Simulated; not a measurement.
All-electron atom: Ds in [Rn] 5f14 6d9 7s1 (a chosen configuration; the ground configuration is not known). All-electron calculation, scalar-relativistic Kohn-Sham, PBE, spin-unpolarised, spherical densities, point nucleus. Program: a radial shooting solver on a logarithmic mesh with Libxc functionals.

Local quantities along the radius. ELF = 1/(1 + alpha^2) is the electron localisation function; alpha = (tau - tau_W)/tau_unif compares the Pauli kinetic energy density with that of the uniform gas; -r V(r) is the screened charge that the Kohn-Sham potential presents (atomic units). tau is taken from the large components.

r (bohr),ELF,alpha,-r V(r)
0.0004582,1.000,0.009802,109.7
0.0005377,1.000,0.01087,109.6
0.000626,1.000,0.01207,109.5
0.0007346,1.000,0.01356,109.4
0.0008552,1.000,0.01526,109.3
0.001004,1.000,0.01743,109.2
0.001168,1.000,0.01998,109.0
0.001371,0.999,0.02334,108.8
0.001596,0.999,0.02741,108.6
0.001873,0.999,0.03298,108.4
0.00218,0.998,0.04000,108.1
0.002559,0.998,0.05002,107.8
0.002979,0.996,0.06326,107.4
0.003496,0.993,0.08314,106.9
0.00407,0.988,0.1108,106.5
0.004776,0.977,0.1547,105.9
0.00556,0.954,0.2187,105.3
0.006524,0.905,0.3241,104.5
0.007595,0.813,0.4789,103.7
0.008913,0.659,0.7190,102.7
0.01038,0.494,1.013,101.7
0.01218,0.369,1.306,100.4
0.01429,0.332,1.419,99.03
0.01664,0.379,1.281,97.54
0.01952,0.500,1.000,95.80
0.02273,0.634,0.7605,93.96
0.02667,0.729,0.6096,91.79
0.03105,0.755,0.5690,89.51
0.03644,0.707,0.6433,86.85
0.04242,0.578,0.8547,84.08
0.04978,0.411,1.198,80.90
0.05795,0.347,1.371,77.63
0.068,0.433,1.145,73.97
0.07917,0.591,0.8312,70.26
0.0929,0.691,0.6685,66.11
0.1082,0.662,0.7151,61.95
0.1269,0.490,1.020,57.38
0.1478,0.343,1.384,52.90
0.1734,0.405,1.213,48.17
0.2019,0.598,0.8201,43.67
0.2369,0.703,0.6500,38.98
0.2758,0.649,0.7347,34.66
0.3236,0.428,1.156,30.28
0.3798,0.290,1.563,26.10
0.4421,0.436,1.138,22.43
0.5188,0.627,0.7711,18.75
0.604,0.637,0.7548,15.49
0.7088,0.543,0.9172,12.44
0.8251,0.456,1.091,9.948
0.9683,0.449,1.107,7.767
1.127,0.502,0.9952,6.063
1.323,0.538,0.9269,4.598
1.54,0.518,0.9648,3.486
1.807,0.465,1.073,2.583
2.104,0.413,1.192,1.946
2.469,0.358,1.338,1.459
2.874,0.293,1.555,1.120
3.373,0.203,1.981,0.8491
3.927,0.116,2.762,0.6599
4.608,0.049,4.418,0.5345
5.364,0.016,7.833,0.4501
6.295,0.004,16.69,0.3483
7.329,0.001,40.39,0.2410
8.6,0.000,124.0,0.1441

On this mesh the ELF has minima near r = 0.014, 0.058, 0.15, 0.38, 0.97 bohr, which separate the shells, and maxima near 0.031 (0.76), 0.093 (0.69), 0.24 (0.70), 0.60 (0.64), 1.3 (0.54).

Time and hardware: the run behind this took 0.27 s (wall time) on one thread of Intel Xeon Platinum 8559C. The host was shared, so the time is rough.
